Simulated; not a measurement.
Reactions of C2H8InNO, SMILES `C[O][In]([CH3])[NH2]`.

Computed with an electronic-structure code on PBE0-D4/def2-TZVP structures; ΔE is electronic, products minus reactants. CCSD(T)/CBS adds triple-zeta CCSD(T) − MP2 to the extrapolated MP2 energy (def2 sets, frozen cores). This one scheme is used for every species. Functionals use def2-TZVPP. Open shells (•) are unrestricted, without spin–orbit coupling. def2 core potentials past Kr. For Br, In outer-core shells are correlated without core-valence functions, which leaves a few kJ/mol of doubt a bond. Scalar relativity is left out up to krypton. Each species was taken in one conformer, which may not be the lowest.

```tsv
reaction	HF/CBS(def2) (kJ/mol)	revPBE-D4 (kJ/mol)
`C[O][In]([CH3])[NH2]` + HBr → `[CH3][In]([NH2])[Br]` + CH₃OH	-143	-113
`C[O][In]([CH3])[NH2]` + H₂ → `C[O][InH][CH3]` + NH₃	-29	-10
`C[O][In]([CH3])[NH2]` + NH₃ → `C[O][In]([NH2])[NH2]` + CH₄	-24	-17
`C[O][In]([CH3])[NH2]` → `[CH2]` (triplet) + `[CH3][In]([NH2])[OH]`	237	371
`C[O][In]([CH3])[NH2]` + propane → `C[O][In]([CH3])[CH](C)C` + NH₃	68	35
`C[O][In]([CH3])[NH2]` + NH₃ → `[CH3][In]([NH2])[NH2]` + CH₃OH	20	28
`C[O][In]([CH3])[NH2]` → `[CH3]`• + `C[O][In][NH2]`•	171	242
`C[O][In]([CH3])[NH2]` + silanol → `[CH3][In]([NH2])[O][SiH3]` + CH₃OH	-38	-25
`C[O][In]([CH3])[NH2]` + CH₃OH → `C[O][In]([CH3])[O]C` + NH₃	-16	-21
`C[O][In]([CH3])[NH2]` + CH₃OH → dimethyl ether + `[CH3][In]([NH2])[OH]`	-22	-22
```

Task: Give the CCSD(T)/CBS values in the same order. (Estimate.)

Result: the program gave: -118, -3, -19, 374, 41, 24, 289, -32, -17, -22 kJ/mol.

Largest T1 diagnostic: 0.021, for `C[O][In][NH2]`•.

Wall-clock times of runs on species here (2 to 20 atoms): revPBE-D4/def2-TZVPP single point (20 runs), 0.1 to 12 s each on 2 to 4 threads, plus one NVIDIA H100 GPU for 4 of the runs; PBE0-D4/def2-TZVP vibrational analysis (19 runs), 0.15 s to 5.5 min each on 2 to 4 threads, plus one NVIDIA H100 GPU for 3 of the runs. They ran on various AMD EPYC, Arm Neoverse and Intel Xeon processors (where recorded). Some hosts and some GPUs were shared with other jobs. The program was a development build.
